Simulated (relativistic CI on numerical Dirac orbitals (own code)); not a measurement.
Calculated at this level of theory: Dirac-Coulomb-Breit CI, KLI orbitals optimised for each configuration, a model potential for QED, unscaled Slater integrals (own radial code, finite nucleus).

Configuration list (outside the closed core [Ar] 3d10): 4s²4p⁶4d³, 4s²4p⁶4d²4f, 4s²4p⁵4d⁴, 4s²4p⁵4d³4f, 4s4p⁶4d⁴, 4s4p⁶4d³4f, 4s²4p⁶4d4f5s, 4s²4p⁶4d²5s, 4s²4p⁶4d²5p, 4s²4p⁵4d³5s, 4p⁶4d⁴4f, 4s²4p⁶4d²5f, 4s4p⁶4d²4f5s, 4s²4p⁶4d5s5p, 4s²4p⁶4d²6s, 4s²4p⁶4d²6p, 4s²4p⁶4d²6f, 4s²4p⁶4d²7p, 4s²4p⁶4d4f², 4s²4p⁶4f³, 4s²4p⁵4d4f³, 4s4p⁶4d4f³, 4s²4p⁶4f²5s, 4p⁶4d⁵, 4p⁵4d⁶, 4p⁵4d⁵4f, 4s²4p⁶4d5s², 4s²4p⁶4f5s², 4s²4p⁵4d4f5s², 4s4p⁶4d4f5s². Double excitations out of closed p, d and f shells are left out; levels of such configurations are missing from the list, as are those of other unlisted configurations, and high levels can miss mixing partners. These lack a partner that the ground configuration has and come out too high: 4s²4p⁶4d²5p, 4s²4p⁵4d³5s, 4s²4p⁶4d²5f, 4s²4p⁶4d²6s, 4s²4p⁶4d²6p.

At this charge energies of transitions that change n are usually good to better than 1 %, and those within a shell (Δn = 0) to a few per cent.

Outline of the computed level scheme of Md LXIII. Lowest level of each configuration: 4s²4p⁶4d³ ²D3/2 at 0.000 eV; 4s²4p⁵4d⁴ ⁴P°3/2 at 270.219 eV; 4s²4p⁶4d²4f ⁴H°7/2 at 400.342 eV.

Some strong electric-dipole decays among the lowest 45 levels: 4s²4p⁶4d²4f ²P°1/2 → 4s²4p⁶4d³ ²D3/2 (2.8e+12 s⁻¹); 4s²4p⁵4d⁴ ⁴D°1/2 → 4s²4p⁶4d³ ²D3/2 (9.8e+11 s⁻¹); 4s²4p⁵4d⁴ ²D°3/2 → 4s²4p⁶4d³ ²D3/2 (6.3e+11 s⁻¹); 4s²4p⁵4d⁴ ²F°5/2 → 4s²4p⁶4d³ ²D3/2 (4.4e+11 s⁻¹); 4s²4p⁶4d²4f ⁴I°11/2 → 4s²4p⁶4d³ ²H9/2 (8.7e+10 s⁻¹); 4s²4p⁶4d²4f ⁴P°3/2 → 4s²4p⁶4d³ ²D3/2 (8.0e+10 s⁻¹); 4s²4p⁶4d²4f ²F°7/2 → 4s²4p⁶4d³ ⁴F5/2 (7.4e+10 s⁻¹); 4s²4p⁶4d²4f ⁴H°9/2 → 4s²4p⁶4d³ ²G7/2 (7.3e+10 s⁻¹).

LS names give the leading component of a level, which can be under half, so a name can repeat, a term be missing and a line seem to break the LS rules.

Time and hardware: the calculation behind this took 15 s (wall time) on one thread of Intel Xeon Platinum 8375C (Ice Lake). The host was shared with other jobs.
